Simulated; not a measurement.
cis-PdBr2(CNMe)2 (C4H6Br2N2Pd). Total charge 0; triplet. Geometry PBE0-D4/def2-SVP.

```xyz
15

Pd    0.225   -0.599   -1.742
Br    2.472   -1.681   -1.872
Br   -1.850    0.015   -2.989
C    -0.723   -1.508   -0.206
N    -1.315   -2.068    0.622
C    -2.051   -2.767    1.596
H    -2.544   -3.634    1.134
H    -2.817   -2.107    2.029
H    -1.380   -3.116    2.393
C     0.870    1.123   -0.903
N     1.300    2.115   -0.476
C     1.844    3.318    0.008
H     2.579    3.706   -0.711
H     2.344    3.140    0.971
H     1.046    4.061    0.146
```

In the def2 sets Pd takes a core potential, while STO-3G treats all electrons; there is no spin–orbit coupling. HSE06 is defined as in plane-wave codes, on full-range PBE exchange. The name describes the singlet; other states may take another shape. At PBE0-D4/def2-TZVP a singlet of charge 0 lies 1.65 eV below the triplet, each at its own geometry.

(1) Estimate the α-spin orbital energies around the gap (eV) with HF/STO-3G, B97M-V/def2-TZVP, HSE06-D4/def2-TZVP, CAM-B3LYP-D4/def2-TZVP, ωB97M-V/def2-TZVP.

Answers

(1) 
| orbital | HF/STO-3G | B97M-V/def2-TZVP | HSE06-D4/def2-TZVP | CAM-B3LYP-D4/def2-TZVP | ωB97M-V/def2-TZVP |
| --- | --- | --- | --- | --- | --- |
| HOMO−13 | -13.29 | -9.96 | -10.80 | -12.77 | -13.83 |
| HOMO−12 | -13.27 | -9.91 | -10.72 | -12.68 | -13.71 |
| HOMO−11 | -13.11 | -9.71 | -10.46 | -12.36 | -13.30 |
| HOMO−10 | -11.00 | -9.33 | -10.26 | -12.20 | -13.26 |
| HOMO−9 | -10.11 | -8.62 | -9.55 | -11.48 | -12.59 |
| HOMO−8 | -10.05 | -8.41 | -9.32 | -11.26 | -12.36 |
| HOMO−7 | -9.78 | -8.24 | -9.14 | -11.06 | -12.17 |
| HOMO−6 | -9.07 | -7.10 | -7.85 | -9.75 | -10.75 |
| HOMO−5 | -7.08 | -6.77 | -7.29 | -8.92 | -9.81 |
| HOMO−4 | -7.01 | -6.47 | -6.96 | -8.65 | -9.58 |
| HOMO−3 | -6.04 | -5.90 | -6.37 | -8.02 | -8.94 |
| HOMO−2 | -6.00 | -5.75 | -6.27 | -7.96 | -8.86 |
| HOMO−1 | -5.78 | -5.68 | -6.18 | -7.82 | -8.73 |
| HOMO | -5.49 | -5.20 | -5.74 | -7.40 | -8.27 |
| LUMO | 6.56 | -1.48 | -1.16 | 0.27 | 1.15 |
| LUMO+1 | 6.70 | -1.39 | -1.06 | 0.41 | 1.34 |
| LUMO+2 | 6.93 | -1.23 | -0.87 | 0.64 | 1.38 |
| LUMO+3 | 7.55 | -0.96 | -0.61 | 0.89 | 1.55 |
| LUMO+4 | 9.67 | -0.30 | -0.09 | 0.94 | 1.89 |
| LUMO+5 | 13.17 | -0.03 | 0.20 | 1.25 | 1.93 |
| β HOMO | -5.66 | -5.54 | -6.01 | -7.65 | -8.55 |
| β LUMO | 6.29 | -4.19 | -3.79 | -2.33 | -1.41 |

Cost: 5 timed runs behind this (inputs of 15 atoms) took 3.9 to 32 s of wall time each (median 21 s), on 4 threads of AMD EPYC 9R45. Of these: CAM-B3LYP-D4/def2-TZVP single point, 19 s; B97M-V/def2-TZVP single point, 24 s; wB97M-V/def2-TZVP single point, 32 s. Launch command: `dft run in.yaml --threads 4 --pin off --events-out ev --progress --plain --max-ram 8704MiB`. Each time covers all that its run computed. The hosts were shared, so the times are rough. The program was a development build.
